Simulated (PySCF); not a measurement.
Geometries of 4 isomers of C5H7NOSi, from PySCF, PBE0-D3(BJ)/def2-SVP geometry optimisation, gas phase. One conformer each, no zero-point energy, no frequencies.

**Question.** Which isomer lies lowest at this level?
A.
```xyz
15
angstrom
Si    -2.285    0.517   -0.294
O     -0.964   -0.414   -0.854
C      0.247   -0.129   -0.368
C      1.368   -0.856   -0.795
C      2.598   -0.512   -0.254
C      2.677    0.525    0.681
C      1.501    1.177    1.032
N      0.314    0.855    0.517
H     -3.419   -0.088   -1.047
H     -2.506    0.340    1.167
H     -2.148    1.951   -0.666
H      1.249   -1.655   -1.527
H      3.498   -1.052   -0.558
H      3.629    0.820    1.126
H      1.508    1.997    1.758
```
B.
```xyz
15
angstrom
O      2.485   -1.857    0.041
C      2.670   -0.677   -0.111
N      1.704    0.292   -0.151
C      0.327    0.117   -0.034
C     -0.336   -1.050    0.163
Si    -2.146   -0.627    0.233
C     -1.829    1.208   -0.028
C     -0.497    1.352   -0.139
H      3.688   -0.236   -0.238
H      2.033    1.241   -0.283
H      0.191   -1.998    0.249
H     -2.808   -0.921    1.541
H     -2.979   -1.234   -0.851
H     -2.513    2.056   -0.095
H      0.000    2.318   -0.301
```
C.
```xyz
15
angstrom
O      4.263   -0.279   -0.186
C      3.146   -0.041    0.065
N      2.004    0.201    0.325
Si     0.337    0.532    0.638
C     -0.467    1.424   -0.821
C     -1.314    0.334   -1.426
C     -1.426   -0.841   -0.787
C     -0.701   -1.043    0.519
H      0.271    1.249    1.943
H     -1.081    2.285   -0.503
H      0.274    1.822   -1.535
H     -1.835    0.511   -2.373
H     -2.041   -1.648   -1.199
H     -1.405   -1.150    1.362
H     -0.082   -1.956    0.517
```
D.
```xyz
15
angstrom
Si     2.167    0.205   -0.211
O      0.763   -0.724   -0.293
C     -0.511   -0.323   -0.154
C     -1.529   -1.271   -0.294
C     -2.848   -0.853   -0.148
N     -3.208    0.401    0.121
C     -2.234    1.295    0.251
C     -0.878    0.998    0.126
H      2.292    0.835    1.136
H      3.271   -0.755   -0.455
H      2.140    1.269   -1.257
H     -1.275   -2.309   -0.515
H     -3.659   -1.582   -0.256
H     -2.539    2.325    0.471
H     -0.130    1.786    0.247
```

**Answer.** C. That is 1-isocyanato-1-silacyclopent-3-ene, `O=C=N[SiH]1CC=CC1`, 4.7 kcal/mol below the next.

| SMILES | atoms numbered as above | E (Eh) | relative (kcal/mol) | relative (kJ/mol) | dipole (D) |
| --- | --- | --- | --- | --- | --- |
| O=C=N[SiH]1CC=CC1 | [O:1]=[C:2]=[N:3][SiH:4]1[CH2:5][CH:6]=[CH:7][CH2:8]1 | -613.44345 | 0.0 | 0.0 | 2.55 |
| [SiH3]Oc1ccccn1 | [SiH3:1][O:2][c:3]1[cH:4][cH:5][cH:6][cH:7][n:8]1 | -613.43591 | 4.7 | 19.8 | 1.81 |
| [SiH3]Oc1ccncc1 | [SiH3:1][O:2][c:3]1[cH:4][cH:5][n:6][cH:7][cH:8]1 | -613.42043 | 14.4 | 60.4 | 2.72 |
| O=CNC1=C[SiH2]C=C1 | [O:1]=[CH:2][NH:3][C:4]1=[CH:5][SiH2:6][CH:7]=[CH:8]1 | -613.38064 | 39.4 | 164.9 | 3.85 |

As drawn, the lowest has cumulated double bonds and a C=N bond, which the highest lacks; the highest has an N–H bond and a C(=O)–N unit, which the lowest lacks.

Run times: 4 timed runs behind this (PBE0-D3(BJ)/def2-SVP geometry optimisation; inputs of 15 atoms) needed 55 s to 3.2 min of wall time each, on one thread of Arm Neoverse N1 (where recorded). Some hosts were shared with other jobs.
